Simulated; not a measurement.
Question: Charge is removed step by step from the 4p down level of the cadmium ion Cd3+, starting from [Ar] 3d10 4s2 4p(up 3, down 3) 4d9. Level of theory: non-relativistic Kohn-Sham, PBE, spin-polarised, spherical densities, point nucleus; open shells are filled with parallel spins first (spin-orbit coupling, left out, can overturn this in heavy ions); relativity is left out, which matters for an element this heavy (a radial shooting solver on a logarithmic mesh with Libxc functionals). At the starting occupation the eigenvalue is -99.602 eV. Estimate the energy to remove one whole electron from this level, the eigenvalue at the end, and how far E(n) bends from a straight line.

Answer: Delta-SCF 108.69 eV; final eigenvalue -117.96 eV; the deviation from the straight line is -2.295 eV at 0.5 electron removed, the largest on the grid computed. Slater's transition state (half an electron removed) gives 108.65 eV. Integrating minus the eigenvalue over the occupation (Janak's theorem) gives 108.69 eV. The mean slope of the eigenvalue, de/dn, is 18.4 eV per electron.

Run times: 11 timed runs behind this took 0.11 to 0.14 s of wall time each (median 0.12 s), on one thread (processor not recorded).
